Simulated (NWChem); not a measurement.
```tsv
	SMILES	formula	geometry optimised at
A	C[C@@H](S)C=O	C3H6OS	PBE0/def2-SVP
B	F[Te]S	HTeSF	PBE-D3(BJ)/def2-SVP
C	C[Se]S	CH4SSe	PBE0/def2-SVP
D	N[SiH2]O	SiNH5O	PBE0/def2-SVP
```

**Question.** Rank by lowest singlet excitation energy, lowest first, as NWChem gives it at PBE/def2-SVP, full TDDFT; def2 core potentials past Kr. Flexible species stand in one conformer each, which need not be the lowest.

**Answer.** B (2.75 eV), A (3.34 eV), C (3.92 eV), D (6.81 eV)
